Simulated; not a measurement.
Results of a calculation; reference values are marked as such.
All-electron atom: Ca19+ in 1s0.5 2s0.5 (fractional occupations, a model configuration). Code: a radial shooting solver on a logarithmic mesh with Libxc functionals. Model: scalar-relativistic Kohn-Sham, r2SCAN, spin-unpolarised, spherical densities, finite nucleus; meta-GGA in the generalised Kohn-Sham scheme; Fermi nuclear charge, rms radius 3.4776 fm; without spin polarisation the odd electron is poorly described.

Normalised radial functions P(r) = r R(r), r in bohr:

```
   r/bohr * 2s, o 2p, + 3s (the largest magnitude, 1.94, reaches the edge; | marks zero, & curves that meet)
 0.007306                             o  +  *
  0.01014                             o   +  *
  0.01397                             |o   +   *
  0.01923                             | o   +    *
   0.0267                             |  o   +     *
  0.03677                             |    o  +     *
  0.05063                             |      +o    *
  0.07029                             |   +    *  o
   0.0968                             +*                o
   0.1333                   *  +      |                      o
   0.1851       *         +           |                          o
   0.2548  *               +          |                         o
   0.3509      *                     +|                  o
   0.4872                *            |         o   +
   0.6709                         *   |  o               +
   0.9239                            *o            +
    1.283                             &   +
    1.766                             &+
```

2s: eigenvalue -1312.6 eV, 1 radial node at r = 0.0992 bohr, <r> = 0.301 bohr, 90 % of the charge inside 0.459 bohr. 2p (empty): eigenvalue -1289.2 eV, 0 radial nodes, <r> = 0.255 bohr, 90 % of the charge inside 0.408 bohr. 3s (empty): eigenvalue -545.71 eV, 2 radial nodes at r = 0.0942, 0.355 bohr, <r> = 0.681 bohr, 90 % of the charge inside 0.992 bohr.

Time and hardware: the run behind this needed 0.03 s of wall time on one thread (processor not recorded).
